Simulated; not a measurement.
`C=C=C(F)BC` + H₂ → `C=C=CF` + `BC`  (hydrogenolysis of a C–B bond)

Computed with an electronic-structure code on PBE0-D4/def2-TZVP structures; ΔE is electronic, products minus reactants. CCSD(T)/CBS is the MP2 limit (def2-TZVPP, def2-QZVPP) plus CCSD(T) − MP2 in def2-TZVPP, frozen cores. This one scheme is used for every species. Functionals use def2-TZVPP. Each species was taken in one conformer, which may not be the lowest.

```
             level  ΔE (kJ/mol)
            PBE-D4         40.1
         r2SCAN-D4         39.2
           ωB97M-V         29.9
    MP2/def2-TZVPP         33.2
SCS-MP2/def2-TZVPP         25.2
    MP2/def2-QZVPP         34.2
SCS-MP2/def2-QZVPP         26.1
      HF/CBS(def2)          1.5
```

Question: What does CCSD(T)/CBS give? (Best estimate.)

Answer: the program gave: +28.9 kJ/mol. The listed levels differ from it by 11.2, 10.3, 1.0, 4.3, -3.7, 5.3, -2.8, -27.4 kJ/mol.

Largest T1 diagnostic among the species: 0.013.

The D4 term adds +9.2 kJ/mol with B3LYP and +5.2 kJ/mol with PBE0; it sums over pairs of atoms, weighted by their polarisabilities, and B3LYP, whose exchange is more repulsive, gets the larger term. In def2-TZVPP, CCSD(T) changes the Hartree–Fock value by +25.1 kJ/mol (the triples alone add +6.4 kJ/mol) and MP2 changes it by +31.4 kJ/mol.

B3LYP here is the variant with VWN-RPA as its local correlation; programs differ in this.

CCSD(T)/CBS has its own doubt, a few kJ/mol and more with outer-core shells, so smaller differences from it don't rank the levels.

Wall times of runs on species here (2 to 12 atoms): PBE0-D4/def2-TZVPP single point (4 runs), 0.05 to 1.8 s each on 2 to 4 threads; B97M-V/def2-TZVPP single point (3 runs), 0.15 to 6.5 s each on 2 threads; MP2/def2-QZVPP single point (2 runs), 12 to 13 s each on 2 to 4 threads; PBE0-D4/def2-TZVP vibrational analysis (3 runs), 0.15 to 62 s each on 2 threads. They ran on AMD EPYC 9R45 or Arm Neoverse V1 (where recorded). Some hosts were shared with other jobs. The program was a development build.
